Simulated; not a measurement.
Relaxation of CLi2 (multiplicity 3; pre-relaxed with r2SCANh/def2-TZVP). Method: frozen-core MP2/def2-TZVP, unrestricted.

Input:
```yaml
crystal:
  periodic: [false, false, false]
  atoms:
    - { symbol: Li, position_ang: [-1.366227, -0.486819, 0.007427] }
    - { symbol: C, position_ang: [0.005221, 0.988236, -0.004275] }
    - { symbol: Li, position_ang: [1.361006, -0.501417, -0.003152] }
basis:
  gaussian: { orbitals: def2-TZVP }
correlation:
  method: mp2
scf:
  omitted_lower_state_checks: [cluster_reference, increment]
magnetization:
  spin_polarized: true
  initial_magnetization: 2
relax:
  f_tol: 0.004
  max_steps: 150
  escape_saddle: false
```

Output:

```
[...]
these checks for a lower state are left out or cut short: cluster_reference, increment
integrals: 0.01 GiB planned
543 factors; integrals over basis functions are off by at most 2.9e-4 eV
mean field: 0.10 GiB planned
mean field evaluation 1: about -1429.1136 eV, gradient 1.8e1 eV
mean field evaluation 2: about -1429.1139 eV, gradient 1.8e1 eV
mean field evaluation 4: about -1431.8098 eV, gradient 2.4e0 eV
mean field evaluation 8: about -1431.3652 eV, gradient 8.9e-1 eV
mean field evaluation 16: about -1432.9779 eV, gradient 1.7e-6 eV
mean field evaluation 32: about -1432.7044 eV, gradient 1.7e0 eV
mean field evaluation 64: about -1432.0472 eV, gradient 4.3e-1 eV
mean field evaluation 96: about -1429.9333 eV, gradient 3.0e0 eV
mean field evaluation 128: about -1431.8298 eV, gradient 6.7e-1 eV
mean field evaluation 160: about -1431.3912 eV, gradient 6.4e-5 eV
mean field -1432.97791220 eV, -52.6609669660 hartree, gradient 1.9e-6 eV, S^2 2.932267; 12 other end points of the search recorded, 0 dependent functions left out
1 core orbitals not correlated
reference -1432.97791220 eV, -52.6609669660 hartree; 6, 4 occupied and 52, 54 virtual orbitals, 543 factors
densities: 0.09 GiB planned
second order -4.25747007 eV of doubles, -0.00000000 eV of singles
the calculation of the forces begins
relax step   1: F+E_penalty+E_count = -1437.23538227 eV  Δ(F+E_penalty+E_count) = +0.000e0 eV  max|allowed force component| = 2.010e-1 eV/Å  Δτ_max = 0.0000 Å  (500 SCF iters, accepted)
these checks for a lower state are left out or cut short: starts, cluster_reference, orbital_swaps, neighbouring_geometries, increment
integrals: 0.01 GiB planned
543 factors; integrals over basis functions are off by at most 2.8e-4 eV
mean field: 0.10 GiB planned
mean field -1432.99168929 eV, -52.6614732646 hartree, gradient 2.1e-6 eV, S^2 2.936570; 0 other end points of the search recorded, 0 dependent functions left out
1 core orbitals not correlated
reference -1432.99168929 eV, -52.6614732646 hartree; 6, 4 occupied and 52, 54 virtual orbitals, 543 factors
densities: 0.09 GiB planned
second order -4.24867675 eV of doubles, -0.00000000 eV of singles
the calculation of the forces begins
relax step   2: F+E_penalty+E_count = -1437.24036603 eV  Δ(F+E_penalty+E_count) = -4.984e-3 eV  max|allowed force component| = 8.910e-2 eV/Å  Δτ_max = 0.0565 Å  (31 SCF iters, accepted)
these checks for a lower state are left out or cut short: starts, cluster_reference, orbital_swaps, neighbouring_geometries, increment
integrals: 0.01 GiB planned
543 factors; integrals over basis functions are off by at most 2.8e-4 eV
mean field: 0.10 GiB planned
mean field -1432.99221874 eV, -52.6614927216 hartree, gradient 9.5e-6 eV, S^2 2.935100; 0 other end points of the search recorded, 0 dependent functions left out
1 core orbitals not correlated
reference -1432.99221874 eV, -52.6614927216 hartree; 6, 4 occupied and 52, 54 virtual orbitals, 543 factors
densities: 0.09 GiB planned
second order -4.24979526 eV of doubles, -0.00000000 eV of singles
the calculation of the forces begins
mean field evaluation 192: about -1432.9922 eV, gradient 9.5e-6 eV
relax step   3: F+E_penalty+E_count = -1437.24201399 eV  Δ(F+E_penalty+E_count) = -1.648e-3 eV  max|allowed force component| = 3.732e-2 eV/Å  Δτ_max = 0.0244 Å  (29 SCF iters, accepted)
these checks for a lower state are left out or cut short: starts, cluster_reference, orbital_swaps, neighbouring_geometries, increment
integrals: 0.01 GiB planned
543 factors; integrals over basis functions are off by at most 2.8e-4 eV
mean field: 0.10 GiB planned
mean field -1432.99207983 eV, -52.6614876167 hartree, gradient 1.2e-6 eV, S^2 2.935187; 0 other end points of the search recorded, 0 dependent functions left out
1 core orbitals not correlated
reference -1432.99207983 eV, -52.6614876167 hartree; 6, 4 occupied and 52, 54 virtual orbitals, 543 factors
densities: 0.09 GiB planned
second order -4.25010099 eV of doubles, -0.00000000 eV of singles
the calculation of the forces begins
relax step   4: F+E_penalty+E_count = -1437.24218082 eV  Δ(F+E_penalty+E_count) = -1.668e-4 eV  max|allowed force component| = 6.079e-4 eV/Å  Δτ_max = 0.0037 Å  (28 SCF iters, accepted)
these checks for a lower state are left out or cut short: cluster_reference, increment
integrals: 0.01 GiB planned
543 factors; integrals over basis functions are off by at most 2.8e-4 eV
mean field: 0.10 GiB planned
mean field evaluation 224: about -1432.9838 eV, gradient 2.5e-1 eV
mean field evaluation 256: about -1432.8696 eV, gradient 1.5e0 eV
mean field evaluation 288: about -1430.4398 eV, gradient 1.4e0 eV
mean field evaluation 320: about -1431.8384 eV, gradient 2.5e-4 eV
mean field evaluation 352: about -1432.0456 eV, gradient 1.5e-1 eV
mean field evaluation 384: about -1432.6648 eV, gradient 2.1e0 eV
mean field -1432.99207983 eV, -52.6614876167 hartree, gradient 1.2e-6 eV, S^2 2.935187; 14 other end points of the search recorded, 0 dependent functions left out
1 core orbitals not correlated
reference -1432.99207983 eV, -52.6614876167 hartree; 6, 4 occupied and 52, 54 virtual orbitals, 543 factors
densities: 0.09 GiB planned
second order -4.25010099 eV of doubles, -0.00000000 eV of singles
the calculation of the forces begins
Total energy: -1437.24218082 eV, -52.8176759472 hartree
Atom 0 at    -1.335302    -0.507306     0.007395 Å, force    -0.000054    -0.000304     0.000002 eV/Å
Atom 1 at     0.005473     1.028834    -0.004451 Å, force     0.000004     0.000608    -0.000003 eV/Å
Atom 2 at     1.329829    -0.521528    -0.002944 Å, force     0.000050    -0.000304     0.000001 eV/Å
Dipole moment:    -0.001006    -0.189079     0.000818 e Å
Checks for a lower state left out: cluster_reference, increment
```

Vibrations at the relaxed geometry, end of the output:

```
mean field: 0.10 GiB planned
mean field -1432.99194490 eV, -52.6614826581 hartree, gradient 1.4e-6 eV, S^2 2.935163; 0 other end points of the search recorded, 0 dependent functions left out
1 core orbitals not correlated
reference -1432.99194490 eV, -52.6614826581 hartree; 6, 4 occupied and 52, 54 virtual orbitals, 543 factors
densities: 0.09 GiB planned
second order -4.25022692 eV of doubles, -0.00000000 eV of singles
the calculation of the forces begins
Total energy: -1437.24218081 eV, -52.8176759469 hartree
Atom 0 at    -1.335302    -0.507306     0.007394 Å, force    -0.000054    -0.000304     0.000002 eV/Å
Atom 1 at     0.005473     1.028834    -0.004451 Å, force     0.000003     0.000608    -0.000003 eV/Å
Atom 2 at     1.329829    -0.521528    -0.002944 Å, force     0.000051    -0.000304     0.000001 eV/Å
Dipole moment:    -0.001006    -0.189079     0.000818 e Å
Vibrations: 297.35 428.29 539.66 cm⁻¹, zero-point energy 0.078438 eV
Checks for a lower state left out: cluster_reference, increment
```

Outcome: it keeps the bonding that the shown geometry already has, which is not the intended one; minimum. <S²> of the reference determinant is 2.94 against 2.00 for a pure state, so the energy is that of a mixture of spin states. Frozen core orbitals: 1, fewer than the noble-gas cores hold. No other multiplicity that converged ends lower. Bonds are judged by distance (1.2 times the sum of covalent radii, 1.32 for bridging hydrogen, 1.5 where pieces are held stiffly; atoms across a flat four-ring of two O, N, S or halogen bridges, and doubly bridged s-block atoms, are not joined).
